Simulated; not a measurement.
Species: Ts XXXIII. Configuration: [Hg] 6p5 (not the ground configuration).

Calculated with a radial shooting solver on a logarithmic mesh with Libxc functionals: scalar-relativistic Kohn-Sham, r2SCAN, spin-unpolarised, spherical densities, finite nucleus; meta-GGA in the generalised Kohn-Sham scheme; Fermi nuclear charge, rms radius 6.13 fm (estimated from 0.836 A^(1/3) + 0.57 fm).

Energy parts (hartree):
part                        energy
total                  -52427.9434
kinetic                 72666.2358
electron-nucleus      -139557.7045
Hartree                 15161.1616
exchange-correlation     -697.6362

Orbitals (lengths in bohr, moments of r in powers of bohr):
orbital  occ.  eigenvalue (hartree)      <r^4>
1s          2             -8028.425  4.633e-08
2s          2             -1703.474  5.447e-06
2p          6             -1244.714  7.376e-06
3s          2             -489.3505  0.0001960
3p          6             -367.4587  0.0003164
3d         10             -300.3804  0.0002603
4s          2             -168.5582   0.003589
4p          6             -128.9181   0.006161
4d         10             -103.2548   0.007442
4f         14             -80.61528   0.006383
5s          2             -69.93412    0.04585
5p          6             -55.88374    0.07999
5d         10             -45.67983     0.1146
6s          2             -36.06302     0.4149
6p          5             -30.33141     0.6880

The highest occupied level is 6p at -825.36 eV. The density falls to 0.001 e/bohr^3 at r = 1.67 bohr. Summed over all electrons, <r^2> = 11.72 bohr^2, which gives a Langevin (diamagnetic) susceptibility term of -9.28 x 10^-6 cm^3/mol. The electron density at the nucleus is 6.519e+07 e/bohr^3 (large components only).

Run time: the calculation behind this took 0.16 s (wall time) on one thread (processor not recorded).
